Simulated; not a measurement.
Program: an electronic-structure code. Geometries: PBE0-D4/def2-TZVP. ΔE: electronic, gas phase. CBS: MP2 limit from def2 TZ/QZ plus the TZ coupled-cluster correction, frozen cores. Functionals use def2-TZVPP. B3LYP here is the variant with VWN-RPA as its local correlation; programs differ in this. Each species was taken in one conformer, which may not be the lowest.

Consider the redistribution: `C[O][AlH][S][SiH3]` + `O[SiH](F)C[SiH3]` → `[SiH3][CH2][AlH][S][SiH3]` + `CO[SiH](O)F`.

```
         level  ΔE (kJ/mol)
        PBE-D4         12.3
     r2SCAN-D4         11.7
      B3LYP-D4         12.8
       ωB97X-V         12.8
       ωB97M-V         10.9
           PBE         13.9
          PBE0         11.7
CCSD/CBS(def2)         10.3
```

Problem. What does CCSD(T)/CBS give? (Best estimate.)

Solution. The calculation gave: +9.7 kJ/mol. The listed levels differ from it by 2.6, 2.0, 3.1, 3.1, 1.2, 4.2, 2.0, 0.6 kJ/mol.

Largest T1 diagnostic among the species: 0.012.

CCSD(T)/CBS has its own doubt, a few kJ/mol and more with outer-core shells, so smaller differences from it don't rank the levels.

Wall-clock times of runs on species here (10 to 14 atoms): PBE-D4/def2-TZVPP single point (4 runs), 2 to 4.8 s each; CCSD(T)/def2-TZVPP single point (4 runs), 2.1 to 20 min each. They ran on 4 threads of Arm Neoverse V1 (where recorded). Some hosts were shared with other jobs. The program was a development build.
